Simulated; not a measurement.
**Abstraction of Cl: CBrCl3 + SnH3 → CBrCl2 + SnH3Cl**

Species: CBrCl3 (bromotrichloromethane) `ClC(Cl)(Cl)Br`, singlet; SnH3 `[SnH3]`, doublet; CBrCl2 `Cl[C](Cl)Br`, doublet; SnH3Cl `[Cl][SnH3]`, singlet. A radical takes Cl: the energy is the difference in strength between the C–Cl bond broken and the Sn–Cl bond made.

Shapes, held fixed at every level: PBE0-D4/def2-TZVP. Programs: an electronic-structure code. The zero-point and thermal change to 298 K, harmonic and unscaled (PBE0-D4/def2-TZVP), is +2.9 kJ/mol.

**Question.** Estimate ΔH(298 K) of this reaction.

**Answer.** The highest level, CCSD(T)/def2-TZVPP, gives ΔH(298 K) = -103.0 kJ/mol; the levels span -116.9 to -87.6. The column of differences is taken from that level and isn't an error. No measured value is set beside it here. Open shells run unrestricted unless RO is named. For atoms past krypton def2 sets carry core potentials with scalar relativity. Relativity is left out for Br unless named. Correlated rows may include outer-core shells of Br, Sn, which these sets cover unevenly. Core time is wall time times threads, on shared x86 and Arm servers, and rough.

```
               level                   kind  ΔH(298 K) (kJ/mol)  less CCSD(T)/def2-TZVPP core time (sum over the molecules)
    SPW92/def2-TZVPP                    LDA               -87.6                    +15.4                               12 s
   PBE-D4/def2-TZVPP                    GGA              -101.5                     +1.5                               22 s
r2SCAN-D4/def2-TZVPP               meta-GGA              -116.9                    -13.9                               53 s
 B3LYP-D4/def2-TZVPP          global hybrid              -112.7                     -9.7                               43 s
  PBE0-D4/def2-TZVPP          global hybrid              -110.4                     -7.4                               33 s
    CCSD(T)/def2-SVP  coupled cluster or CI               -94.4                     +8.6                               34 s
  CCSD(T)/def2-TZVPP  coupled cluster or CI              -103.0                      0.0                             11 min
```

Time and hardware: 32 timed runs behind this (inputs of 4 to 5 atoms) took 0.55 s to 2.1 min of wall time each (median 2.4 s), on 2 to 4 threads of Arm Neoverse V1 (where recorded). Of these: CCSD(T)/def2-SVP single point (4 runs), 0.65 to 5.5 s each; PBE-D4/def2-TZVPP single point (4 runs), 1.1 to 2.3 s each; PBE0-D4/def2-TZVPP single point (4 runs), 1.1 to 3.6 s each; r2SCAN-D4/def2-TZVPP single point (4 runs), 1.9 to 5.5 s each; CCSD(T)/def2-TZVPP single point (4 runs), 5.5 s to 2.1 min each; PBE0-D4/def2-TZVP vibrational analysis (4 runs), 15 to 66 s each. This isn't a like-for-like benchmark. Some hosts were shared, and the program was a development build.
